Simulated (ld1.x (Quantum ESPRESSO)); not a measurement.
**thorium (Th) TM: all-electron and pseudo phase curves**

ld1.x (Quantum ESPRESSO) 7.5 input, shortened:

```
&input
   title='Th', zed=90., rel=1, dft='PBESOL', iswitch=3,
   config='[Rn] 5f0 6d2 7s1 7p0'
 /
 &inputp
   pseudotype=2, tm=.true., lloc=1,
   nlcc=.true., rcore=1.00
 /
4
6S  1  0   2.00   0.00  2.80  2.80  0.0
6D  3  2   2.00   0.00  3.60  3.60  0.0
5F  4  3   0.00   0.00  1.40  1.40  0.0
6P  2  1   6.00   0.00  2.70  2.70  0.0
 &test
   configts(1)='5f0 6s2 6p6 6d2 7s1 7p0'
 /
```

Occupied shells without a wave of their own: 7s. They enter only through the test configuration that unscreens the potential, and ld1.x also counts them in the model core charge.

The phase is arctan(r·u′/u) with u = r·R(r), unwrapped; energies in Ry, scanned from -6 to 5 Ry. A pole is an energy at which the radial function vanishes at the test radius. The pseudo phase is shifted by a multiple of π to meet the all-electron one at the reference energy, and phase errors are pseudo minus all-electron; the curves can meet again beyond the range given. Levels narrower than the energy grid can be missing from the lists of poles.

Q: For each channel, where are the poles, and over which energies does the pseudopotential scatter like the atom?

A:

| channel | radius (bohr) | reference energy (Ry) | poles, all-electron | poles, pseudo | unbroken range about the reference energy with phases within 0.05 rad | phase error 1 Ry above the reference energy (rad) |
| --- | --- | --- | --- | --- | --- | --- |
| s | 3.88 | -3.82 | -3.81, 0.26, 4.75 | -3.81, -0.38, 2.78 | below -1.5 | -0.001 |
| p | 3.88 | -2.16 | -2.12, 1.31 | -2.12, 1.00, 4.83 | below -0.6 | -0.006 |
| d | 3.88 | -0.64 | -0.31, 3.03 | -0.31, 2.69 | below 0.7 | -0.012 |
| f | 3.88 | -0.72 | -0.69, 1.76 | -0.69, 1.76 | below 0.5 | -0.022 |

The potential misses its own reference levels by up to 2.4 eV, so it is not fit for use. ld1.x takes every shell without a wave as core, so the model core holds the 7s electrons as well and exchange and correlation see them twice. This cancels in the reference configuration, but the file is broken for other ones, and its errors say nothing about a proper core correction.

Phases in the f channel:

| E (Ry) | all-electron | pseudo |
| --- | --- | --- |
| -6.00 | 1.464 | 1.464 |
| -5.74 | 1.462 | 1.462 |
| -5.48 | 1.459 | 1.459 |
| -5.22 | 1.457 | 1.457 |
| -4.96 | 1.454 | 1.454 |
| -4.70 | 1.450 | 1.450 |
| -4.44 | 1.447 | 1.447 |
| -4.18 | 1.443 | 1.443 |
| -3.92 | 1.438 | 1.438 |
| -3.66 | 1.434 | 1.434 |
| -3.40 | 1.428 | 1.428 |
| -3.14 | 1.422 | 1.422 |
| -2.88 | 1.415 | 1.415 |
| -2.62 | 1.407 | 1.407 |
| -2.36 | 1.398 | 1.398 |
| -2.10 | 1.387 | 1.387 |
| -1.84 | 1.373 | 1.373 |
| -1.58 | 1.354 | 1.354 |
| -1.32 | 1.328 | 1.328 |
| -1.06 | 1.282 | 1.281 |
| -0.80 | 0.988 | 0.986 |
| -0.54 | -1.792 | -1.793 |
| -0.28 | -1.905 | -1.907 |
| -0.02 | -2.040 | -2.045 |
| 0.24 | -2.335 | -2.353 |
| 0.50 | -3.209 | -3.263 |
| 0.76 | -4.137 | -4.160 |
| 1.02 | -4.453 | -4.462 |
| 1.28 | -4.588 | -4.591 |
| 1.54 | -4.665 | -4.667 |
| 1.80 | -4.720 | -4.720 |
| 2.06 | -4.767 | -4.764 |
| 2.32 | -4.814 | -4.808 |
| 2.58 | -4.872 | -4.859 |
| 2.84 | -4.958 | -4.928 |
| 3.10 | -5.131 | -5.047 |
| 3.36 | -5.694 | -5.330 |
| 3.62 | -7.022 | -6.282 |
| 3.88 | -7.491 | -7.250 |
| 4.14 | -7.643 | -7.536 |
| 4.40 | -7.717 | -7.652 |
| 4.66 | -7.763 | -7.716 |
| 4.92 | -7.795 | -7.756 |

Run time: the calculation behind this took 2.8 s on one thread (processor not recorded).
